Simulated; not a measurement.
Computed with an electronic-structure code on PBE0-D4/def2-TZVP structures; ΔE is electronic, products minus reactants. CCSD(T)/CBS is the MP2 limit (def2-TZVPP, def2-QZVPP) plus CCSD(T) − MP2 in def2-TZVPP, frozen cores. This one scheme is used for every species. DFT in def2-TZVPP. B3LYP here is the variant with VWN-RPA as its local correlation; programs differ in this. For Ga outer-core shells are correlated without core-valence functions, which leaves a few kJ/mol of doubt a bond. Scalar relativity is left out up to krypton.

`FCC#[C][GaH2]` + `C=C` → `C=CC#[C][GaH2]` + `CF`  (formal exchange of groups at a C–C bond)

`FCC#[C][GaH2]`:

Cartesian coordinates in Å:
```
F -0.872 -2.624 -0.554
C -0.824 -1.393 -1.178
C -0.229 -0.381 -0.332
C 0.267 0.484 0.360
Ga 1.050 1.831 1.467
H -0.244 -1.504 -2.100
H -1.848 -1.109 -1.444
H 1.167 3.275 0.888
H 1.534 1.421 2.892
```

`C=C`:

Z-matrix (Å, degrees):
```
C
C 1 1.323
H 1 1.085 2 121.7
H 1 1.085 2 121.7 3 -180.0
H 2 1.085 1 121.7 3 -0.0
H 2 1.085 1 121.7 3 -180.0
```

`C=CC#[C][GaH2]`:

```xyz
10

C    -0.038    2.046    1.363
C    -0.823    1.181    0.721
C    -0.341    0.056    0.011
C     0.046   -0.919   -0.606
Ga    0.665   -2.441   -1.575
H    -0.459    2.892    1.892
H     1.039    1.927    1.374
H    -1.901    1.324    0.726
H     2.203   -2.709   -1.634
H    -0.391   -3.358   -2.270
```

`CF`:

Cartesian coordinates in Å:
```
C 0.058 0.013 -0.015
F -1.242 -0.277 0.331
H 0.154 1.090 -0.171
H 0.309 -0.519 -0.936
H 0.722 -0.306 0.791
```

```json
{"level": "LDA (SPW92)", "ΔE (kJ/mol)": "-25.9"}
{"level": "B3LYP-D4", "ΔE (kJ/mol)": "-26.1"}
{"level": "ωB97X-V", "ΔE (kJ/mol)": "-18.1"}
{"level": "LC-ωPBE", "ΔE (kJ/mol)": "-17.6"}
{"level": "RPA@PBE/def2-TZVPP", "ΔE (kJ/mol)": "-20.7"}
{"level": "CCSD(T)/def2-SVP", "ΔE (kJ/mol)": "-22.9"}
{"level": "CCSD/def2-TZVPP", "ΔE (kJ/mol)": "-19.4"}
{"level": "CCSD(T)/def2-TZVPP", "ΔE (kJ/mol)": "-21.5"}
```

(1) What does CCSD(T)/CBS give? (Best estimate.)

(2) What do rigid-rotor, harmonic-oscillator terms from PBE0-D4/def2-TZVP frequencies (298.15 K, 1 bar) make of the CCSD(T)/CBS value? (Best estimate.)

Largest T1 diagnostic among the species: 0.013.

Results:

(1) Computed: -22.8 kJ/mol. The listed levels differ from it by -3.1, -3.3, 4.7, 5.2, 2.1, -0.1, 3.4, 1.3 kJ/mol.

(2) Computed: ΔZPE = +1.0 kJ/mol, ΔH = -21.5 kJ/mol, ΔS = 9 J/(mol·K), ΔG = -24.0 kJ/mol. Modes under 50 cm⁻¹ make the entropy rough.

Leaving LDA and LC-ωPBE aside and taking each functional with its dispersion term where it has one, the values, not all of them listed here, spread over 10.7 kJ/mol, from revPBE-D4 to ωB97M-V. In def2-TZVPP, CCSD(T) changes the Hartree–Fock value by −3.2 kJ/mol (the triples alone add −2.1 kJ/mol) and MP2 changes it by −8.6 kJ/mol.

CCSD(T)/CBS has its own doubt, a few kJ/mol and more with outer-core shells, so smaller differences from it don't rank the levels.

Wall-clock times of runs on species here (5 to 10 atoms): revPBE-D4/def2-TZVPP single point (4 runs), 0.45 to 1.4 s each on 2 to 4 threads; LC-wPBE/def2-TZVPP single point (3 runs), 0.65 to 2 s each on 2 to 4 threads; CCSD(T)/def2-SVP single point (4 runs), 0.25 to 5.5 s each on 2 to 4 threads; wB97M-V/def2-TZVPP single point (4 runs), 2 to 7.5 s each on 2 to 4 threads; MP2/def2-QZVPP single point (2 runs), 14 to 17 s each on 4 threads; PBE0-D4/def2-TZVP vibrational analysis (4 runs), 7.5 s to 1.7 min each on 2 to 4 threads. They ran on various AMD EPYC and Intel Xeon processors (where recorded). Some hosts were shared, and the program was a development build.
